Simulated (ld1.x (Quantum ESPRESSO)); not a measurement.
## hydrogen PAW: all-electron and pseudo phase curves

ld1.x (Quantum ESPRESSO) 7.5 input, shortened:

```
&input
   title='H', zed=1., rel=1, dft='PBE', iswitch=3,
   config='1s1 2p-2'
 /
 &inputp
   pseudotype=3, lpaw=.true., tm=.true., lloc=-1, rcloc=1.35,
   nlcc=.false.,
   which_augfun='PSQ', rmatch_augfun_nc=.true.
 /
3
1S  1  0   1.00   0.00  1.25  1.70  0.0
1S  1  0   0.00  -0.28  1.25  1.70  0.0
2P  2  1  -2.00   0.40  1.05  1.50  0.0
 &test
   configts(1)='1s1'
 /
```

The phase is arctan(r·u′/u) with u = r·R(r), unwrapped; energies in Ry, scanned from -2 to 5 Ry. A pole is an energy at which the radial function vanishes at the test radius. The pseudo phase is shifted by a multiple of π to meet the all-electron one at the reference energy, and phase errors are pseudo minus all-electron; the curves can meet again beyond the range given. Levels narrower than the energy grid can be missing from the lists of poles.

| channel | radius (bohr) | reference energy (Ry) | poles, all-electron | poles, pseudo | unbroken range about the reference energy with phases within 0.05 rad | phase error 1 Ry above the reference energy (rad) |
| --- | --- | --- | --- | --- | --- | --- |
| s | 1.86 | -0.48 | 0.54 | 0.54 | below 3.3 | +0.000 |
| p | 1.86 | 0.40 | 4.45 | 4.49 | the whole range | +0.001 |

Phases in the p channel:

```json
{"E (Ry)": "-2.00", "all-electron": "1.224", "pseudo": "1.224"}
{"E (Ry)": "-1.76", "all-electron": "1.206", "pseudo": "1.207"}
{"E (Ry)": "-1.52", "all-electron": "1.187", "pseudo": "1.187"}
{"E (Ry)": "-1.28", "all-electron": "1.164", "pseudo": "1.164"}
{"E (Ry)": "-1.04", "all-electron": "1.138", "pseudo": "1.138"}
{"E (Ry)": "-0.80", "all-electron": "1.106", "pseudo": "1.106"}
{"E (Ry)": "-0.56", "all-electron": "1.067", "pseudo": "1.067"}
{"E (Ry)": "-0.32", "all-electron": "1.020", "pseudo": "1.020"}
{"E (Ry)": "-0.08", "all-electron": "0.959", "pseudo": "0.959"}
{"E (Ry)": "0.16", "all-electron": "0.881", "pseudo": "0.881"}
{"E (Ry)": "0.40", "all-electron": "0.777", "pseudo": "0.777"}
{"E (Ry)": "0.64", "all-electron": "0.633", "pseudo": "0.633"}
{"E (Ry)": "0.88", "all-electron": "0.433", "pseudo": "0.433"}
{"E (Ry)": "1.12", "all-electron": "0.163", "pseudo": "0.164"}
{"E (Ry)": "1.36", "all-electron": "-0.165", "pseudo": "-0.164"}
{"E (Ry)": "1.60", "all-electron": "-0.493", "pseudo": "-0.492"}
{"E (Ry)": "1.84", "all-electron": "-0.765", "pseudo": "-0.764"}
{"E (Ry)": "2.08", "all-electron": "-0.967", "pseudo": "-0.966"}
{"E (Ry)": "2.32", "all-electron": "-1.113", "pseudo": "-1.111"}
{"E (Ry)": "2.56", "all-electron": "-1.220", "pseudo": "-1.218"}
{"E (Ry)": "2.80", "all-electron": "-1.300", "pseudo": "-1.298"}
{"E (Ry)": "3.04", "all-electron": "-1.363", "pseudo": "-1.361"}
{"E (Ry)": "3.28", "all-electron": "-1.413", "pseudo": "-1.411"}
{"E (Ry)": "3.52", "all-electron": "-1.455", "pseudo": "-1.453"}
{"E (Ry)": "3.76", "all-electron": "-1.490", "pseudo": "-1.488"}
{"E (Ry)": "4.00", "all-electron": "-1.521", "pseudo": "-1.519"}
{"E (Ry)": "4.24", "all-electron": "-1.548", "pseudo": "-1.546"}
{"E (Ry)": "4.48", "all-electron": "-1.573", "pseudo": "-1.570"}
{"E (Ry)": "4.72", "all-electron": "-1.596", "pseudo": "-1.593"}
{"E (Ry)": "4.96", "all-electron": "-1.618", "pseudo": "-1.614"}
```

Timing: the run behind this needed 0.33 s (wall time) on one thread (processor not recorded).
